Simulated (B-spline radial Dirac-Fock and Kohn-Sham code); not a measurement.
**Characteristic X-ray lines: Hs**

System: the Hs atom, [Rn] 5f14 6d7 7s1 (not the ground configuration).

These are calculated numbers from a radial atomic solver; the model is multi-electron Dirac-Fock with separately optimised hole states, Breit and Lamb-shift corrections added in first order. A line energy is the difference of two single-hole energies; the list is a selection of electric-dipole transitions between resolved j subshells. No correlation.

| line | energy (eV) | wavelength (Å) |
| --- | --- | --- |
| K-N3 | 171227.3 | 0.072409 |
| K-N2 | 170632.4 | 0.072662 |
| K-M3 | 166331.0 | 0.074541 |
| K-M2 | 164226.5 | 0.075496 |
| K-L3 | 148041.3 | 0.083750 |
| K-L2 | 139323.8 | 0.088990 |
| L1-O3 | 34367.1 | 0.36076 |
| L1-N3 | 32961.2 | 0.37615 |
| L1-N2 | 32366.2 | 0.38307 |
| L2-N4 | 32265.5 | 0.38426 |
| L2-N1 | 31074.2 | 0.39899 |
| L1-M3 | 28064.8 | 0.44178 |
| L2-M4 | 27753.2 | 0.44674 |
| L1-M2 | 25960.3 | 0.47759 |
| L3-O5 | 24766.9 | 0.50060 |
| L2-M1 | 24411.1 | 0.50790 |
| L3-O1 | 24326.9 | 0.50966 |
| L3-N5 | 23647.9 | 0.52429 |
| L3-N4 | 23548.0 | 0.52652 |
| L3-N1 | 22356.6 | 0.55457 |
| L3-M5 | 19408.3 | 0.63882 |
| L3-M4 | 19035.7 | 0.65133 |
| L3-M1 | 15693.6 | 0.79003 |
| M3-N5 | 5358.2 | 2.3139 |
| M4-N6 | 5089.4 | 2.4361 |
| M5-N7 | 4744.9 | 2.6130 |
| M5-N6 | 4716.7 | 2.6286 |
| M5-N3 | 3777.7 | 3.2820 |
| M4-N2 | 3555.4 | 3.4872 |
